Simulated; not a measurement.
Results of the Gaussian-basis code of the program.

A structure relaxed at PBE0-D4/def2-TZVP, charge 0, multiplicity 1:

| atom | x (Å) | y (Å) | z (Å) |
| --- | --- | --- | --- |
| C1 | -1.411 | -0.187 | 0.718 |
| C2 | 0.027 | -0.419 | 0.330 |
| Si3 | 0.739 | -0.303 | -1.386 |
| C4 | 0.921 | 0.801 | 0.094 |
| Cl5 | 2.402 | 0.940 | 1.037 |
| H6 | -1.992 | -1.108 | 0.635 |
| H7 | -1.885 | 0.557 | 0.073 |
| H8 | -1.486 | 0.170 | 1.750 |
| H9 | 0.532 | -1.179 | 0.924 |
| H10 | 1.858 | -1.194 | -1.748 |
| H11 | -0.094 | 0.173 | -2.512 |
| H12 | 0.391 | 1.749 | 0.087 |

**Question.** Give its formula and SMILES.

**Answer.** C3H7ClSi, `C[C@H]1[SiH2][C@@H]1Cl`.

**Question.** Summarise the bond lengths by kind.

**Answer.** 2 × C–C 1.507 to 1.531 Å; 5 × C–H 1.086 to 1.095 Å; 2 × C–Si 1.856 to 1.862 Å; 2 × H–Si 1.476 to 1.479 Å; 1 × C–Cl 1.762 Å.

Wall times of runs on this molecule (12 atoms): PBE0-D4/def2-TZVP relaxation, 41 s; PBE0-D4/def2-TZVP vibrational analysis, 11 min. They ran on 4 threads (processor not recorded). The program was a development build.
